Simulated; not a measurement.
A set of 12 reactions (atomization), with CCSD(T)/CBS values in kJ/mol:

```csv
reaction,ΔE
`C[Se][Al]([F])[Cl]` → Al• + C• + Cl• + F• + 3 H• + Se•,2900.4
`CC[Si](F)(F)Cl` → 2 C• + Cl• + 2 F• + 5 H• + Si•,4456.4
`C[Si](O)(O)Br` → Br• + C• + 5 H• + 2 O• + Si•,3872.0
`C[SiH]1N=C1N` → 2 C• + 6 H• + 2 N• + Si•,4143.2
`FBC[SiH3]` → B• + C• + F• + 6 H• + Si•,3614.8
`FC[N]1[CH2][AlH]1` → Al• + 2 C• + F• + 5 H• + N•,3529.0
`O=C([SiH3])S` → C• + 4 H• + O• + S• + Si•,2728.9
`[Se][Sn]` → Se• + Sn•,470.8
`O/[C]([GaH2])=N/[SiH3]` → C• + Ga• + 6 H• + N• + O• + Si•,3624.0
`Br[As](Br)Br` → As• + 3 Br•,811.0
`[OH][Au]` → Au• + H• + O•,690.8
`[OH2+][Au-][N]([SiH3])[SiH3]` → Au• + 8 H• + N• + O• + 2 Si•,3974.4
```

Computed with an electronic-structure code on PBE0-D4/def2-TZVP structures; ΔE is electronic, products minus reactants. CBS: MP2 limit from def2 TZ/QZ plus the TZ coupled-cluster correction, frozen cores. This one scheme is used for every species, atoms too. DFT in def2-TZVPP. B3LYP here is the variant with VWN-RPA as its local correlation; programs differ in this. Open shells (•) are unrestricted, without spin–orbit coupling. Spin–orbit coupling would lower the free atoms: a little for Al, B, C, Cl, F, O, S, Si; clearly for Br, Ga, Se; strongly for Sn. Elements past krypton have def2 core potentials. Bonds to As, Au, Br, Ga, Se, Sn are less sure, by a few kJ/mol each and by 10 to 20 or more in all where they break to atoms, as the def2 sets lack core-valence functions. Scalar relativity is left out up to krypton. One conformer a species, not always the lowest.

Question: Give the mean, mean absolute and largest difference (level minus CCSD(T)/CBS, kJ/mol) for: PBE-D4, r2SCAN-D4, B3LYP-D4, B2PLYP, PBE, r2SCAN, PBE0, HF/def2-TZVPP, MP2/def2-TZVPP, CCSD/def2-TZVPP, HF/def2-QZVPP, SCS-MP2/def2-QZVPP, HF/CBS(def2), MP2/CBS(def2). (An estimate is asked.)

Answer: the program gave:
```tsv
level	mean	mean absolute	largest
PBE-D4	45.8	53.7	145.0
r2SCAN-D4	2.6	15.0	-46.0
B3LYP-D4	-17.1	24.8	-54.7
B2PLYP	-45.9	45.9	-97.5
PBE	26.3	41.0	123.7
r2SCAN	-2.0	14.3	-54.2
PBE0	-35.9	39.7	-140.3
HF/def2-TZVPP	-863.7	863.7	-1309.4
MP2/def2-TZVPP	-31.6	31.6	-93.2
CCSD/def2-TZVPP	-143.2	143.2	-211.7
HF/def2-QZVPP	-857.6	857.6	-1299.8
SCS-MP2/def2-QZVPP	8.4	13.5	31.0
HF/CBS(def2)	-856.6	856.6	-1298.3
MP2/CBS(def2)	59.1	59.1	108.8
```

The largest T1 diagnostic in the set is 0.030, for `[OH][Au]` (customary mark 0.02).

CCSD(T)/CBS is a level of theory with its own doubt, and the functionals carry their triple-zeta basis error, so these figures describe this set and don't rank the functionals.

Wall times of runs on species here (2 to 13 atoms): PBE-D4/def2-TZVPP single point (12 runs), 0.6 to 5 s each on 2 to 4 threads, plus one NVIDIA H100 GPU for one of the runs; r2SCAN-D4/def2-TZVPP single point (12 runs), 1.4 to 9.5 s each on 2 to 4 threads, plus one NVIDIA H100 GPU for one of the runs; MP2/def2-QZVPP single point (10 runs), 6.5 to 40 s each on 2 to 4 threads, plus one NVIDIA H100 GPU for 2 of the runs; PBE0-D4/def2-TZVP vibrational analysis (9 runs), 9 s to 3.8 min each on 2 to 4 threads, plus one NVIDIA H100 GPU for 2 of the runs. They ran on various AMD EPYC and Arm Neoverse processors (where recorded). Some hosts and some GPUs were shared, and the program was a development build.
